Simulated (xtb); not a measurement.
Someone meant to run GFN2-xTB run with xtb on C4H11O2 (SMILES C[OH+]CC(C)O), charge +1, singlet, geometry from GFN2-xTB, atoms displaced at random by about 0.06 Å a coordinate.

Here is a job for xtb.
```
$ xtb mol.xyz --gfn 2 --chrg 1 --uhf 0 --opt --iterations 3 --json

# file mol.xyz
17

C      2.34591635    -0.15510632     0.30459725
O      1.17177833    -0.27372600     0.84586061
C     -0.02617604     0.71062503     0.56765049
C     -0.68586463     0.32429518    -0.53571224
C     -2.18385219     0.68539777    -0.53019225
O     -0.61316862    -1.20263498    -0.52943236
H      2.36457319    -0.01156389    -0.82855954
H      2.92518074    -0.97353375     0.51614204
H      2.79437884     0.70633906     0.65406173
H      0.54363960    -1.03546906     0.40412220
H     -0.44976694     0.87506903     1.42743223
H      0.61337137     1.76473850     0.27018475
H     -0.30084662     0.32439779    -1.68803110
H     -2.77986924     0.26894303    -1.45207741
H     -2.73991329     0.41270244     0.32131448
H     -2.18458726     1.86234929    -0.66182449
H     -1.42581485    -1.61594723    -0.10779927
```

What the program printed (banner, timings and long lists left out):

```
          :  Broyden damping             0.4000000          :
          :  net charge                          1          :
          :  unpaired electrons                  0          :
          ...................................................

 iter      E             dE          RMSdq      gap      omega  full diag
   1    -21.9524390 -0.219524E+02  0.416E+00    7.24       0.0  T
   2    -21.9862427 -0.338037E-01  0.251E+00    6.69       1.0  T
   3    -21.9865572 -0.314502E-03  0.104E+00    6.75       1.0  T

   *** convergence criteria cannot be satisfied within 3 iterations ***

         #    Occupation            Energy/Eh            Energy/eV
      -------------------------------------------------------------
         1        2.0000           -0.9580521             -26.0699
       ...           ...                  ...                  ...
        13        2.0000           -0.6767460             -18.4152
        14        2.0000           -0.6560405             -17.8518
        15        2.0000           -0.6465633             -17.5939
        16        2.0000           -0.6306029             -17.1596
        17        2.0000           -0.6289149             -17.1136
ERROR STOP

Error termination. Backtrace:
        18        2.0000           -0.6198307             -16.8665
        19        2.0000           -0.6128261             -16.6758 (HOMO)
        20                         -0.3649428              -9.9306 (LUMO)
        21                         -0.2755056              -7.4969
        22                         -0.1895414              -5.1577
        23                         -0.1654372              -4.5018
        24                         -0.1522947              -4.1441
       ...                                ...                  ...
        35                          0.3604622               9.8087
      -------------------------------------------------------------
                  HL-Gap            0.2478833 Eh            6.7452 eV
             Fermi-level           -0.4888844 Eh          -13.3032 eV

########################################################################
[ERROR] Program stopped due to fatal error
-3- Single point calculation terminated
-2- xtb_calculator_singlepoint: Electronic structure method terminated
-1- scf: Self consistent charge iterator did not converge
########################################################################

abnormal termination of xtb
```

**Question.** Find the mistake and give the fix.

**Answer.** --iterations 3 is too few SCF cycles. The run doesn't converge: `-1- scf: Self consistent charge iterator did not converge`. Mend: leave the default.
```diff
-$ xtb mol.xyz --gfn 2 --chrg 1 --uhf 0 --opt --iterations 3 --json
+$ xtb mol.xyz --gfn 2 --chrg 1 --uhf 0 --opt --json
```
The mended run converges to -21.84420 Eh.
